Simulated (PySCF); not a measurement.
An excited-state job on `FC[C@H]([AsH2])C[AsH2]`.

Method: TDDFT PBE0/def2-SVPD, vertical, gas phase, core orbitals frozen in the response (PySCF 2.14.0, density-fitted response routines). Geometry: GFN2-xTB. The command runs a driver script over a list of jobs; the input below is this job's line of settings and its coordinates in Å.

Command:
```bash
OMP_NUM_THREADS=1 python probes_run.py task.json out
```

Input:
```
{"job": {"kind": "uv", "xc": "PBE0", "basis": "def2-SVPD", "nstates": 8, "ntriplets": 3}, "charge": 0, "multiplicity": 1}
F     -2.645619     0.451031     0.660050
C     -1.599347    -0.302768     0.172208
C     -0.296058     0.435384     0.410480
As    -0.603978     2.355673    -0.086789
C      0.846753    -0.220608    -0.341619
As     1.045130    -2.164687     0.079121
H     -1.786521    -0.442637    -0.899274
H     -1.636534    -1.275140     0.685082
H     -0.085887     0.420729     1.488811
H     -0.585443     2.066574    -1.566699
H      0.869265     2.661190    -0.158359
H      1.784009     0.296535    -0.114122
H      0.674445    -0.136252    -1.421715
H      1.547887    -1.918531     1.474825
H      2.467483    -2.218503    -0.403912
```

Output:
```
coarse grid: 57752 points
cycle   1  E = -4689.7780393293  dE = -1.098e+00  |g| = 4.767e-01  |ddm| = 5.647e+00
cycle   2  E = -4689.7551288566  dE =  2.291e-02  |g| = 6.076e-01  |ddm| = 1.206e+00
cycle   3  E = -4689.8158811313  dE = -6.075e-02  |g| = 7.247e-02  |ddm| = 5.934e-01
cycle   4  E = -4689.8167007839  dE = -8.197e-04  |g| = 1.446e-02  |ddm| = 7.784e-02
cycle   5  E = -4689.8167176855  dE = -1.690e-05  |g| = 7.865e-03  |ddm| = 3.027e-02
cycle   6  E = -4689.8167335273  dE = -1.584e-05  |g| = 1.748e-03  |ddm| = 1.261e-02
cycle   7  E = -4689.8167343217  dE = -7.944e-07  |g| = 2.103e-04  |ddm| = 2.881e-03
final grid: 119728 points
cycle   8  E = -4689.8167304547  dE = -1.769e-07  |g| = 2.388e-04  |ddm| = 1.159e-02
cycle   9  E = -4689.8167304507  dE =  4.018e-09  |g| = 2.918e-04  |ddm| = 1.140e-03
cycle  10  E = -4689.8167304682  dE = -1.756e-08  |g| = 3.236e-05  |ddm| = 4.172e-04
cycle  11  E = -4689.8167304684  dE = -1.883e-10  |g| = 1.511e-05  |ddm| = 6.875e-05
converged SCF energy = -4689.8167304684

Static polarisability (au): isotropic 103.812, principal 84.879 93.555 133.001

Singlet excitations
state   eV       nm        f      main configurations
  1   5.9569    208.1   0.01986   H->L 0.95
  2   6.3414    195.5   0.19983   H->L+1 0.77, H->L+2 0.09
  3   6.4982    190.8   0.03263   H->L+2 0.59, H->L+3 0.21, H-1->L 0.16
  4   6.6377    186.8   0.16526   H->L+4 0.56, H-1->L 0.20, H->L+2 0.12
  5   6.6475    186.5   0.25549   H->L+3 0.67, H->L+2 0.12
  6   6.7992    182.4   0.00861   H-1->L 0.49, H->L+4 0.32
  7   6.9136    179.3   0.00818   H-1->L+1 0.45, H->L+5 0.40
  8   7.1071    174.5   0.01134   H-1->L+1 0.45, H->L+5 0.41

Triplet excitations (Tamm-Dancoff, eV): 5.2012 5.2781 5.5836
```

The SCF starts on a coarse grid where the log names one; the energy can jump when the final grid takes over, and dE then counts from the start density on the new grid. H and L stand for HOMO and LUMO; the number after each pair is its weight.

Problem. How does the lowest singlet excitation compare with the HOMO–LUMO gap?

Solution. HOMO -7.04 eV and LUMO -0.05 eV give a gap of 6.99 eV; S1 at 5.96 eV lies 1.03 eV below it.

Problem. Which computed singlet has the largest oscillator strength, and what do all of them sum to?

Solution. State 5 at 6.65 eV (187 nm), f = 0.255; the 8 states sum to 0.701.

In short: HOMO -7.04 eV, LUMO -0.05 eV; lowest singlet 5.96 eV; lowest triplet 5.20 eV (Tamm–Dancoff); mean polarisability 103.8 au.

 The PBE0/def2-SVPD calculation is non-relativistic and has no spin–orbit coupling, an omission that weighs most on arsenic.

Rough CPU time on one thread of a shared machine: about 60 s.

One conformer stands for the species.
Labels such as C1 count atoms from 1, the log's own numbers from 0.

Timing: the TDDFT PBE0/def2-SVPD run behind this (15 atoms in its input) took 58 s on one thread (processor not recorded).
